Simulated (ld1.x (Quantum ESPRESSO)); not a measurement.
## PBEsol ultrasoft dataset for Cm, scalar-relativistic all-electron reference.

```json
{"Element": "curium", "Generator": "ld1.x (Quantum ESPRESSO) 7.5", "Type": "ultrasoft", "Functional": "PBEsol", "Relativity": "scalar-relativistic", "Frozen core": "[Rn]", "Valence charge": "10", "Reference configuration": "5f7 6d1 7s2 7p0", "Partial waves": "7s (bound): rcut 2.55, rcutus 3.40 bohr; 7s channel at 0.45 Ry: rcut 2.55, rcutus 3.40 bohr; 7p (bound, empty): rcut 4.10, rcutus 4.55 bohr; 7p channel at 2.25 Ry: rcut 4.10, rcutus 4.55 bohr; 6d (bound): rcut 3.85, rcutus 4.20 bohr; 6d channel at 1.15 Ry: rcut 3.85, rcutus 4.20 bohr; 5f (bound): rcut 1.25, rcutus 1.65 bohr; 5f channel at 0.7 Ry: rcut 1.25, rcutus 1.65 bohr", "Local potential": "all-electron potential smoothed inside 3.20 bohr (lloc = -1)", "Core correction": "none", "Augmentation charge": "PSQ, radius 1.25 bohr"}
```

All-electron outer shells of the reference configuration (PBEsol, scalar-relativistic, ld1.x):

| shell | level (eV) | outermost node (bohr) | outermost maximum (bohr) |
| --- | --- | --- | --- |
| 6s | -56.11 | 0.72 | 1.23 |
| 6p | -25.98 | 0.82 | 1.49 |
| 5f | -6.81 | 0.40 | 0.91 |
| 7s | -4.56 | 1.60 | 3.23 |
| 6d | -2.03 | 0.98 | 2.25 |
| 7p | -1.08 | 2.06 | 4.76 |

(1) Does the generator finish with these settings?

Answers

(1) No. ld1.x (Quantum ESPRESSO) 7.5 stopped with "chargeps: negative rho": the spherical valence density built from the smooth waves and the augmentation charge turned negative at some radius.

A run of the calculation behind this lasted 0.84 s of wall time on one thread (processor not recorded).
